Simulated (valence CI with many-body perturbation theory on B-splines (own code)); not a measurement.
Results of a calculation; reference values are marked as such.
## Hs43+: magnetic and hyperfine properties of the levels

Level of theory: configuration interaction combined with many-body perturbation theory (CI+MBPT): five valence electrons over a frozen Dirac-Fock core [Kr] 4d10 4f14, radial functions for each j: 11 s, 11 p, 10 d, 8 f, 5 g, 2 h, with the one-electron correlation potential Σ1 (screened to all orders), the two-electron term Σ2, the three-electron term Σ3, Breit, model QED; selected single and double excitations, second order for the rest, scaled by the run's own slope (own B-spline code, finite nucleus).

No measured spectrum was set against this ion. As an estimate, large intervals hold to a few tenths of a per cent, small ones and those within an open d or f shell to about a per cent. The list stops below the first excitations out of the core. The start configuration was taken from a lighter ion of the sequence.

A/g_I is the dipole constant over the nuclear g factor μ/I (μ in nuclear magnetons, uniformly magnetised nucleus), B/Q the quadrupole constant per barn. Both hold the static response of the core; the bare values leave it out. Large factors of s and p1/2 electrons are usually good to 5 to 10 %; those of open d and f shells near neutrality can be off by tens of per cent, and small factors of p3/2, d and f electrons come from cancelling terms and can be off by a factor of two or in sign, in half-filled shells by more. B is blank for J = 1/2, where it vanishes, and for nearly pure S terms. Energies count from the lowest level.

Levels are named by their leading jj configuration (3d3/2^4 stands for four electrons in 3d with j = 3/2), which in mixed levels can hold well under half, so a name can repeat and another be missing.

```tsv
Level	E (cm⁻¹)	g	A/g_I (MHz)	A/g_I bare	B/Q (MHz/b)	B/Q bare
(5s^2 5p1/2^2 5p3/2) J=3/2	0	1.341	65400	60300	159000	153000
(5s^2 5p1/2^2 5d3/2) J=3/2	1261200	0.789	35200	33300	29700	27000
(5s^2 5p1/2^2 5d5/2) J=5/2	1596200	1.200	12500	11900	19300	16500
(5s^2 5p1/2 5p3/2^2) J=3/2	1639900	1.463	-278000	-272000	10800	10400
(5s^2 5p1/2 5p3/2^2) J=5/2	1673600	1.196	410000	394000	183	223
(5s^2 5p1/2 5p3/2^2) J=1/2	1720000	0.659	1790000	1730000		
(5s 5p1/2^2 5p3/2^2) J=5/2	2474700	1.469	934000	898000	29700	28600
(5s 5p1/2^2 5p3/2^2) J=1/2	2574600	2.036	4370000	4210000		
(5s 5p1/2^2 5p3/2^2) J=3/2	2581800	1.186	-782000	-759000	-21700	-20900
```

The calculation behind this took 1.8 min of wall time on one thread of Arm Neoverse V2. The host was shared, so the time is rough.
